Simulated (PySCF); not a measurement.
Al(Cl)(Me)(OSiH3) (CH6AlClOSi), SMILES [Al]([CH3])([O][SiH3])[Cl].

The structure is a stationary point at B3LYP-D3(BJ)/def2-SVP. The structure was generated by enumeration; whether it is a known compound was not checked. Other conformers were not sampled.

Two levels are set side by side: PBE/def2-TZVP (PySCF) and PBE0/def2-TZVP (PySCF). Same geometry, gas phase. Differences are taken from unrounded values.

```
quantity                       PBE
---------------------------  -----
orbital gap (eV)              5.87
highest occupied level (eV)  -7.24
lowest empty level (eV)      -1.37
dipole moment (D)             1.69
mean polarisability (bohr³)   79.3
```

Problem. These are the PBE values. What does PBE0 give? (The exact figures need the calculation; the answer reports its results.)

Solution. 
```
quantity                      PBE0  PBE minus PBE0
---------------------------  -----  --------------
orbital gap (eV)              8.12           -2.25
highest occupied level (eV)  -8.66            1.42
lowest empty level (eV)      -0.54           -0.83
dipole moment (D)             1.71           -0.02
mean polarisability (bohr³)   75.4             3.8
```

Without exact exchange PBE keeps part of each electron's self-repulsion, which lifts occupied levels and narrows the gap. Loosely held outer electrons make PBE densities more polarisable. Differences between two approximate levels are no errors against the true value.

Rough cost on one machine, each run with all the roots and properties that it gave: PBE0 against PBE within a factor of 2.
